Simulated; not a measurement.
Ideal-gas functions of CH3AlFGa, SMILES `[F][Al]1[CH2][GaH]1` at 800 K and 1 bar, from a frequency run at PBE0-D4/def2-TZVP.

Molar mass 130.74 g/mol, point group C1 (symmetry number 1), electronic degeneracy 1, moments of inertia 41.051, 298.383, 335.726 u Å². Harmonic wavenumbers (cm⁻¹, unscaled): 79, 150, 270, 317, 400, 448, 509, 641, 705, 842, 884, 1316, 1935, 2852, 3134.

Use S(trans) = R[1.5 ln M + 2.5 ln T − 1.1517]; rotational temperatures θ = 24.2544 K / I; S(rot) = R[ln(√π/σ · √(T³/θAθBθC)) + 1.5]; for each mode x = 1.438777 ν̃/T, S = R[x/(eˣ − 1) − ln(1 − e⁻ˣ)] and H = RT x/(eˣ − 1); 1 cm⁻¹ = 0.0119627 kJ/mol; R = 8.31446 J/(mol·K).

Task: By hand: the entropy, in J/(mol·K).

Result: Translation 190.1. Rotation: θ = 0.5908, 0.0813, 0.0722 K, giving 124.1. Vibration, mode by mode: 24.55, 19.23, 14.40, 13.10, 11.23, 10.33, 9.33, 7.58, 6.88, 5.62, 5.28, 2.86, 1.18, 0.30, 0.20, in all 132.1. Electronic 0.0. Sum 446.3 J/(mol·K).

Task: By hand: H − E and G − E in kJ/mol, counted from the electronic energy.

Result: Zero-point energy ½ × 14482 × 0.0119627 = 86.6; thermal vibration 50.1; translation, rotation and pV give 4 RT = 26.6. H − E = 163.3 kJ/mol, and G − E = 163.3 − 800 × 446.3/1000 = -193.7 kJ/mol.

Vibration gives 30 % of the entropy, 24.5 J/(mol·K) of it from the mode under 150 cm⁻¹: soft modes count most, and the harmonic formula is weakest for them. The sum counts one conformer and one mirror image; others add a mixing term.

Wall times of runs on this molecule (7 atoms): PBE0-D4/def2-TZVP relaxation, 94 s; PBE0-D4/def2-TZVP vibrational analysis, 1.8 min. They ran on 2 threads of Arm Neoverse V2. The hosts were shared, so the times are rough. The program was a development build.
